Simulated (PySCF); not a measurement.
Species: Cu(acnac)(AsMe3), C8H17AsCuNO (singlet state).
SMILES: `CC1=CC(C)=[NH]->[Cu]([O]1)<-[As](C)(C)C`

Theory: TDDFT CAM-B3LYP/def2-SVPD, vertical, gas phase, core orbitals frozen in the response (PySCF). Geometry: PBE0-D3(BJ)/def2-SVP; no solvent, vibrations or thermal averaging. Relativistic effects, spin–orbit coupling among them, are left out although an element past zinc is present.

```json
{"state": "S1", "E (eV)": "3.98", "E (hartree)": "0.1464", "f": "0.0016", "|μ| (D)": "0.33", "main configurations (H = HOMO, L = LUMO)": "H-1→L (68%), H→L (23%)"}
{"state": "S2", "E (eV)": "4.38", "E (hartree)": "0.1611", "f": "0.017", "|μ| (D)": "1.00", "main configurations (H = HOMO, L = LUMO)": "H-1→L+2 (62%), H→L+2 (20%)"}
{"state": "S3", "E (eV)": "4.49", "E (hartree)": "0.1651", "f": "0.171", "|μ| (D)": "3.17", "main configurations (H = HOMO, L = LUMO)": "H→L (66%), H-1→L (22%)"}
{"state": "S4", "E (eV)": "4.91", "E (hartree)": "0.1805", "f": "0.035", "|μ| (D)": "1.38", "main configurations (H = HOMO, L = LUMO)": "H-1→L+1 (48%), H→L+1 (16%)"}
{"state": "S5", "E (eV)": "5.19", "E (hartree)": "0.1906", "f": "0.0047", "|μ| (D)": "0.49", "main configurations (H = HOMO, L = LUMO)": "H→L+1 (42%), H→L+3 (27%), H-1→L+1 (12%)"}
{"state": "S6", "E (eV)": "5.25", "E (hartree)": "0.1929", "f": "0.089", "|μ| (D)": "2.12", "main configurations (H = HOMO, L = LUMO)": "H→L+2 (49%), H-1→L+2 (20%)"}
{"state": "S7", "E (eV)": "5.37", "E (hartree)": "0.1974", "f": "0.012", "|μ| (D)": "0.77", "main configurations (H = HOMO, L = LUMO)": "H-2→L (54%), H-2→L+2 (12%)"}
{"state": "S8", "E (eV)": "5.41", "E (hartree)": "0.1989", "f": "0.141", "|μ| (D)": "2.62", "main configurations (H = HOMO, L = LUMO)": "H-1→L+4 (26%), H→L+4 (12%), H-2→L (9%)"}
{"state": "S9", "E (eV)": "5.53", "E (hartree)": "0.2034", "f": "0.011", "|μ| (D)": "0.73", "main configurations (H = HOMO, L = LUMO)": "H-3→L (67%), H-2→L (13%)"}
{"state": "S10", "E (eV)": "5.59", "E (hartree)": "0.2055", "f": "0.060", "|μ| (D)": "1.68", "main configurations (H = HOMO, L = LUMO)": "H-4→L (35%), H-4→L+2 (27%), H-1→L+4 (11%)"}
{"state": "S11", "E (eV)": "5.64", "E (hartree)": "0.2073", "f": "0.019", "|μ| (D)": "0.95", "main configurations (H = HOMO, L = LUMO)": "H→L+4 (34%), H-1→L+4 (12%), H-2→L+2 (8%)"}
{"state": "S12", "E (eV)": "5.67", "E (hartree)": "0.2085", "f": "0.0096", "|μ| (D)": "0.67", "main configurations (H = HOMO, L = LUMO)": "H-2→L+2 (48%), H-3→L (10%)"}
{"state": "S13", "E (eV)": "5.75", "E (hartree)": "0.2115", "f": "0.011", "|μ| (D)": "0.73", "main configurations (H = HOMO, L = LUMO)": "H-3→L+2 (68%)"}
{"state": "S14", "E (eV)": "5.84", "E (hartree)": "0.2146", "f": "0.016", "|μ| (D)": "0.85", "main configurations (H = HOMO, L = LUMO)": "H-2→L+1 (33%), H-5→L (12%)"}
{"state": "S15", "E (eV)": "5.89", "E (hartree)": "0.2163", "f": "0.079", "|μ| (D)": "1.88", "main configurations (H = HOMO, L = LUMO)": "H-4→L (19%), H-1→L+3 (14%), H-4→L+2 (12%)"}
```

Triplets (Tamm–Dancoff): T1 3.09 eV, H→L (62%), H-1→L (18%), H→L+2 (12%); T2 3.79 eV, H-1→L (68%), H→L (20%); T3 4.18 eV, H-1→L+2 (54%), H→L+2 (20%); T4 4.34 eV, H-1→L+1 (36%), H→L+1 (12%), H-1→L+4 (10%).

The lowest singlet comes at 311 nm (384 kJ/mol) in the ultraviolet; it is very weak; its leading configuration is HOMO-1→LUMO (68%). The strongest level in the table is S3 at 4.49 eV (276 nm, f = 0.171). For S1 the Löwdin share of copper is 44% in HOMO-1 and 14% in LUMO; for S3 the Löwdin share of copper is 18% in HOMO and 14% in LUMO. The listed states span 1.90 eV, and the widest gap between neighbours is 0.42 eV (S3 to S4). Weighted by f, the mean energy of these states is 5.20 eV. Orbital energies (eV): HOMO-3 -8.28, HOMO-2 -8.05, HOMO-1 -6.72, HOMO -6.69, LUMO 0.70, LUMO+1 0.92, LUMO+2 1.03. Singlets were solved by full linear response, triplets in the Tamm–Dancoff approximation.

Hardware: an Intel Xeon 6975P-C with 2 threads, on a shared host. Cost: 3.8 min wall, 8.1 min CPU (with the writing of density and orbital grids), 4.1 GiB resident at most.
